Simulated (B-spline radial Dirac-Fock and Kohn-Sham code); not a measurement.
# Magnetic form factor of the 4d shell of Fr⁵⁰⁺

System: francium as Fr⁵⁰⁺ in the configuration [Kr] 4d1.

The computed values come from a radial B-spline solver: relativistic Hartree-Fock (Dirac-Fock) wave functions, averaged over the configuration. ⟨j_K⟩ is the integral of the 4d radial density with the spherical Bessel function j_K(4πsr), s = sin θ/λ.

```tsv
s (Å⁻¹)	⟨j0⟩	⟨j2⟩	⟨j4⟩
0	1.0000	0.0000	0.0000
0.05	0.9977	0.0009	0.0000
0.1	0.9909	0.0036	0.0000
0.15	0.9797	0.0081	0.0000
0.2	0.9642	0.0142	0.0001
0.25	0.9446	0.0219	0.0002
0.3	0.9211	0.0311	0.0004
0.35	0.8939	0.0415	0.0006
0.4	0.8635	0.0531	0.0011
0.45	0.8300	0.0656	0.0017
0.5	0.7940	0.0789	0.0025
0.6	0.7157	0.1068	0.0050
0.7	0.6316	0.1350	0.0087
0.8	0.5452	0.1620	0.0139
0.9	0.4593	0.1863	0.0206
1	0.3769	0.2066	0.0288
1.1	0.3001	0.2221	0.0384
1.2	0.2307	0.2320	0.0490
1.4	0.1188	0.2351	0.0722
1.6	0.0448	0.2177	0.0947
```

Radial moments of the shell: ⟨r²⟩ = 0.1233, ⟨r⁴⟩ = 0.02209, ⟨r⁶⟩ = 0.005156 in powers of bohr.
